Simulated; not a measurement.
Start from `BN(C)CN` and change one atom or group to get `BN(C)CC`.

PBE0-D4/def2-TZVP geometries, multiplicity 1. Each molecule was computed in one conformer, which needn't be the lowest.

| property | `BN(C)CN` |
| --- | --- |
| HOMO energy (PBE0/def2-TZVPP) / eV | -7.44 |
| size of the dipole moment (ωB97M-V/def2-TZVPP) / D | 1.17 |
| LUMO energy (B3LYP/def2-TZVPP) / eV | -0.16 |
| LUMO energy (PBE/def2-TZVPP) / eV | -0.82 |
| HOMO energy (B3LYP/def2-TZVPP) / eV | -7.18 |
| HOMO–LUMO gap (PBE0/def2-TZVPP) / eV | 7.52 |

Problem. What does the change do to each property? (An estimate is asked.)

Solution. The calculation gave: 
| property | `BN(C)CC` | shift |
| --- | --- | --- |
| HOMO energy (PBE0/def2-TZVPP) / eV | -7.39 | 0.05 |
| size of the dipole moment (ωB97M-V/def2-TZVPP) / D | 1.97 | 0.80 |
| LUMO energy (B3LYP/def2-TZVPP) / eV | -0.03 | 0.13 |
| LUMO energy (PBE/def2-TZVPP) / eV | -0.71 | 0.11 |
| HOMO energy (B3LYP/def2-TZVPP) / eV | -7.18 | 0.00 |
| HOMO–LUMO gap (PBE0/def2-TZVPP) / eV | 7.60 | 0.08 |

With PBE0 the HOMO rises by 0.05 eV and the LUMO rises by 0.13 eV, so the gap widens by about 0.08 eV. PBE moves the HOMO by -0.23 eV and ωB97M-V by 0.12 eV. Dipoles are sizes alone; their direction can turn.

B3LYP here is the variant with VWN-RPA as its local correlation; programs differ in this.

Positive LUMOs are unbound, so they and the gaps depend on the basis.

Wall-clock times of runs on species here (14 to 15 atoms): PBE0-D4/def2-TZVPP single point (2 runs), 1.2 to 10 s each; wB97M-V/def2-TZVPP single point (2 runs), 4 to 30 s each; B97M-V/def2-TZVPP single point, 23 s; PBE0-D4/def2-TZVP relaxation (2 runs), 10 to 60 s each; PBE0-D4/def2-TZVP vibrational analysis, 17 min. They ran on 4 threads of AMD EPYC 9R45 or Intel Xeon at 2.5 GHz. The hosts were shared, and the program was a development build.
